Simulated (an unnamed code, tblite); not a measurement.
Removing and adding an electron: methyldiphenylsulfonium nonaflate, `C[S+](c1ccccc1)c1ccccc1.O=S(=O)([O-])C(F)(F)C(F)(F)C(F)(F)C(F)(F)F`. Total charge 0; singlet. Geometry: r2SCAN-D4/def2-SVP. The unnamed code, gas phase; energy differences of separate SCF runs; the oxidised species was run as a doublet alone; the reduced species was run as a doublet alone.

| atom | x (Å) | y (Å) | z (Å) |
| --- | --- | --- | --- |
| C1 | -1.409 | -1.958 | -1.289 |
| S2 | -0.014 | -0.956 | -0.716 |
| C3 | 0.303 | -1.608 | 0.915 |
| C4 | 0.316 | -2.974 | 1.227 |
| C5 | 0.523 | -3.356 | 2.554 |
| C6 | 0.698 | -2.384 | 3.547 |
| C7 | 0.665 | -1.026 | 3.222 |
| C8 | 0.461 | -0.625 | 1.899 |
| C9 | 1.316 | -1.569 | -1.766 |
| C10 | 2.345 | -2.416 | -1.345 |
| C11 | 3.346 | -2.758 | -2.260 |
| C12 | 3.314 | -2.257 | -3.564 |
| C13 | 2.288 | -1.392 | -3.961 |
| C14 | 1.286 | -1.027 | -3.060 |
| H15 | -1.135 | -3.020 | -1.318 |
| H16 | -1.656 | -1.553 | -2.279 |
| H17 | -2.224 | -1.727 | -0.591 |
| H18 | 0.170 | -3.733 | 0.454 |
| H19 | 0.538 | -4.418 | 2.814 |
| H20 | 0.852 | -2.692 | 4.585 |
| H21 | 0.782 | -0.267 | 4.001 |
| H22 | 0.394 | 0.431 | 1.628 |
| H23 | 2.381 | -2.795 | -0.321 |
| H24 | 4.159 | -3.418 | -1.943 |
| H25 | 4.101 | -2.531 | -4.272 |
| H26 | 2.272 | -0.981 | -4.974 |
| H27 | 0.495 | -0.320 | -3.335 |
| O28 | -3.272 | 2.222 | -1.483 |
| S29 | -2.058 | 1.458 | -1.204 |
| O30 | -2.092 | 0.579 | 0.006 |
| O31 | -1.397 | 0.810 | -2.375 |
| C32 | -0.789 | 2.746 | -0.720 |
| F33 | 0.315 | 2.125 | -0.222 |
| F34 | -0.417 | 3.422 | -1.822 |
| C35 | -1.232 | 3.813 | 0.310 |
| F36 | -2.146 | 4.614 | -0.255 |
| F37 | -0.130 | 4.558 | 0.599 |
| C38 | -1.798 | 3.302 | 1.657 |
| F39 | -3.040 | 2.843 | 1.480 |
| F40 | -1.009 | 2.315 | 2.145 |
| C41 | -1.856 | 4.396 | 2.756 |
| F42 | -2.593 | 3.939 | 3.772 |
| F43 | -0.638 | 4.677 | 3.215 |
| F44 | -2.415 | 5.511 | 2.290 |

The xTB rows come from tblite. Single mean-field runs in def2-TZVP are fitted with def2-universal-jkfit. HOMO above LUMO, or a gap near zero within one spin, warns that the state may not be the lowest or that an electron is smeared out.

```
             level  −HOMO (eV)  vertical IE (eV)  −LUMO (eV)  vertical EA (eV)  HOMO–LUMO gap (eV)  IE − EA (eV)                                                                   remarks
          GFN1-xTB       12.29             14.56        9.01              6.85                3.28          7.71                                                                         –
          GFN2-xTB       11.28             13.54        8.01              5.87                3.27          7.67                                                                         –
  PBE-D4/def2-TZVP        5.68              8.35        2.91              1.00                2.77          7.35  HOMO above zero (-1 doublet), gap within one spin near zero (+1 doublet)
 PBE0-D4/def2-TZVP        7.29              8.98        2.08              0.80                5.21          8.18                                              HOMO above zero (-1 doublet)
BHLYP-D4/def2-TZVP        8.88              9.43        1.06              0.47                7.82          8.96                                              HOMO above zero (-1 doublet)
```

Relaxing the reduced species (r2SCAN-D4/def2-SVP) changes its energy by -0.44 eV at PBE-D4/def2-TZVP, so the adiabatic electron affinity to this nearest minimum is 1.44 eV. At PBE0-D4/def2-TZVP it is 1.25 eV. The highest occupied level of the relaxed charge -1 doublet lies above zero (up to 0.28 eV). By energy differences its removal costs 1.44 eV (each at its own geometry, to the charge 0 singlet, at PBE-D4/def2-TZVP); self-interaction error and the lack of diffuse functions both raise the level.     A HOMO above zero means that the electron is unbound at that level or that self-interaction error raises the level; the energy of removing that electron tells which. Raw xTB energy differences between charge states are shifted by several eV; the methods need an empirical correction for them. Sets without diffuse functions give affinities that are too small.

Wall-clock times with 44 atoms in the input: PBE-D4/def2-TZVP single point in the unnamed code (4 runs), 9 to 27 s each on one NVIDIA H100 GPU, with 2 threads; BHLYP-D4/def2-TZVP single point in the unnamed code (3 runs), 8 to 25 s each on one NVIDIA H100 GPU, with 2 threads; PBE0-D4/def2-TZVP single point in the unnamed code (3 runs), 6 to 30 s each on one NVIDIA H100 GPU, with 2 threads. They ran on 2 threads of AMD EPYC 7R13, plus one NVIDIA H100 GPU. The hosts and some GPUs were shared, and the unnamed code was a development build.
